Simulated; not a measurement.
Reaction (ligand exchange at the Si–C bond): `C=C(F)C[SiH3]` + `[OH][Mg][O][SiH3]` → `[SiH3][O][Mg][O][SiH3]` + `C=C(C)F`

Isolated molecules relaxed with PBE0-D4/def2-TZVP; ΔE leaves out vibrations. CBS: MP2 limit from def2 TZ/QZ plus the TZ coupled-cluster correction, frozen cores. For Mg outer-core shells are correlated without core-valence functions, which leaves a few kJ/mol of doubt a bond. Each species was taken in one conformer, which may not be the lowest.

```tsv
species	MP2/def2-QZVPP energy (Eh)
`C=C(F)C[SiH3]`	-507.07881
`[OH][Mg][O][SiH3]`	-641.74560
`[SiH3][O][Mg][O][SiH3]`	-932.04155
`C=C(C)F`	-216.83290
```

**Question.** Work out ΔE.

**Answer.** ΔE = (-932.04155) + (-216.83290) − (-507.07881) − (-641.74560) = -0.05004 Eh = -131.4 kJ/mol. CCSD(T)/CBS gives -132.5 kJ/mol.

Largest T1 diagnostic among the species: 0.012.

The D4 term adds +5.2 kJ/mol with B3LYP and +2.9 kJ/mol with PBE0; it sums over pairs of atoms, weighted by their polarisabilities, and B3LYP, whose exchange is more repulsive, gets the larger term. In def2-TZVPP, CCSD(T) changes the Hartree–Fock value by +22.5 kJ/mol (the triples alone add +3.0 kJ/mol) and MP2 changes it by +23.4 kJ/mol. From PBE to PBE0 (25 % exact exchange), in def2-TZVPP and without D4, ΔE moves by −5.4 kJ/mol.

B3LYP here is the variant with VWN-RPA as its local correlation; programs differ in this.

Wall times of runs on species here (8 to 12 atoms): PBE0-D4/def2-TZVPP single point (4 runs), 1.4 to 3 s each; MP2/def2-QZVPP single point (4 runs), 9 to 25 s each; PBE0-D4/def2-TZVP vibrational analysis (3 runs), 53 s to 2 min each; CCSD(T)/def2-TZVPP single point (4 runs), 37 s to 3.1 min each. They ran on 4 threads of Arm Neoverse V1 or Arm Neoverse V2. The hosts were shared, and the program was a development build.
